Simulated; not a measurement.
Results of a calculation; reference values are marked as such.
Species: Lr+. Configuration: [Rn] 5f14 6f2 (not the ground configuration). Code: a radial shooting solver on a logarithmic mesh with Libxc functionals. Model: scalar-relativistic Kohn-Sham, PBE, spin-polarised, spherical densities, finite nucleus; open shells are filled with parallel spins first (spin-orbit coupling, left out, can overturn this in heavy ions); Fermi nuclear charge, rms radius 5.95 fm (estimated from 0.836 A^(1/3) + 0.57 fm).

Radial electron density D(r) = 4 pi r^2 rho(r):

r (bohr),D(r) (e/bohr),spin D(r)
0.003137,119.1,-0.00000843
0.003711,131.7,-0.00000986
0.004389,142.5,-0.0000117
0.005192,150.6,-0.0000144
0.006192,155.0,-0.0000186
0.007324,154.7,-0.0000248
0.008664,150.4,-0.0000343
0.01025,143.5,-0.0000484
0.01212,136.6,-0.0000684
0.01434,133.6,-0.0000944
0.0171,138.4,-0.000126
0.02023,152.4,-0.000154
0.02393,173.5,-0.000171
0.02831,195.3,-0.000164
0.03349,208.6,-0.000125
0.03993,206.1,-0.0000543
0.04724,189.6,0.0000127
0.05588,171.3,0.0000414
0.0661,166.8,0.0000237
0.07819,181.6,0.0000361
0.0925,201.9,0.000250
0.1103,203.0,0.000857
0.1305,176.4,0.00172
0.1543,144.2,0.00247
0.1826,135.4,0.00265
0.216,149.5,0.00217
0.2555,154.8,0.00130
0.3047,127.3,0.000357
0.3604,86.44,-0.000170
0.4263,61.30,0.000569
0.5043,57.13,0.00340
0.5966,57.23,0.00727
0.7114,49.43,0.00908
0.8415,37.53,0.00649
0.9954,27.22,0.00116
1.178,19.60,-0.00304
1.393,13.37,-0.00273
1.648,8.046,0.00366
1.965,3.911,0.0176
2.324,1.603,0.0394
2.75,0.5669,0.0738
3.252,0.2426,0.125
3.848,0.2288,0.208
4.551,0.3061,0.303
5.427,0.3759,0.376
6.42,0.3728,0.373
7.595,0.2796,0.280
8.984,0.1528,0.153
10.63,0.06230,0.0623
12.57,0.01861,0.0186
14.99,0.003410,0.00341
17.73,0.0004085,0.000408

D(r) has 6 maxima, at r = 0.00665, 0.0357, 0.102, 0.244, 0.560, 5.88 bohr, and minima at 0.0143, 0.0630, 0.175, 0.488, 3.55 bohr, inside which lie 1.81, 10.64, 30.21, 63.29, 100.11 electrons.

Timing: the run behind this needed 0.5 s (wall time) on one thread (processor not recorded).
